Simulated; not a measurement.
Reactions of `O[SiH2][SiH](O)F`.

Program: an electronic-structure code. Geometries: PBE0-D4/def2-TZVP. ΔE: electronic, gas phase. CCSD(T)/CBS adds triple-zeta CCSD(T) − MP2 to the extrapolated MP2 energy (def2 sets, frozen cores). This one scheme is used for every species, atoms too. DFT in def2-TZVPP. B3LYP here is the variant with VWN-RPA as its local correlation; programs differ in this. Open shells (•) are unrestricted, without spin–orbit coupling. Spin–orbit coupling would lower the free atoms: a little for F. For Br outer-core shells are correlated without core-valence functions, so the limit isn't a true one: a few kJ/mol of doubt a bond, and 10 to 20 or more in all where bonds break to atoms. Scalar relativity is left out up to krypton. One conformer a species, not always the lowest.

| reaction | r2SCAN-D4 (eV) | B3LYP-D4 (eV) | MP2/CBS(def2) (eV) | CCSD(T)/CBS(def2) (eV) |
| --- | --- | --- | --- | --- |
| `O[SiH2][SiH](O)F` + HBr → `O[SiH](F)[SiH2]Br` + H₂O | -0.15 | -0.12 | -0.24 | -0.19 |
| `O[SiH2][SiH](O)F` → F• + `O[SiH][SiH2]O`• | 6.62 | 6.62 | 7.24 | 6.88 |
| `O[SiH2][SiH](O)F` + H₂S → `O[SiH2][SiH](O)S` + H–F | 0.80 | 0.83 | 0.72 | 0.78 |
| `O[SiH2][SiH](O)F` + `N[Si](O)(F)F` → `O[SiH](F)N[Si](O)(F)F` + `O[SiH3]` | -1.02 | -1.02 | -1.12 | -1.06 |
| `O[SiH2][SiH](O)F` → `O[SiH2]O` + `F[SiH]` | 2.15 | 1.88 | 2.03 | 1.91 |
| `O[SiH2][SiH](O)F` + `N[SiH2][SiH3]` → `O[SiH2]N[SiH2][SiH3]` + `O[SiH2]F` | -0.95 | -0.97 | -1.12 | -1.04 |
| `O[SiH2][SiH](O)F` → `O[SiH]F`• + `O[SiH2]`• | 3.19 | 3.29 | 3.50 | 3.52 |
| `O[SiH2][SiH](O)F` + `C=CC(C)CC` → `C=C[SiH](O)[SiH2]O` + `CCC(C)F` | 1.84 | 1.82 | 2.07 | 1.93 |
| `O[SiH2][SiH](O)F` + `CN[SiH2]Cl` → `CN([SiH2]Cl)[SiH](O)F` + `O[SiH3]` | -0.90 | -0.90 | -1.04 | -0.97 |
| `O[SiH2][SiH](O)F` → `O[SiH2]F` + `O[SiH]` | 1.92 | 1.69 | 1.81 | 1.71 |

Largest T1 diagnostic: 0.016, for `O[SiH]`.

Wall times of runs on species here (2 to 18 atoms): PBE0-D4/def2-TZVPP single point (24 runs), 0.15 to 10 s each on 2 to 4 threads, plus one NVIDIA H100 GPU for 5 of the runs; PBE0-D4/def2-TZVP vibrational analysis (16 runs), 0.8 s to 3.2 min each on 2 to 4 threads. They ran on various AMD EPYC and Arm Neoverse processors (where recorded). Some hosts and some GPUs were shared, and the program was a development build.
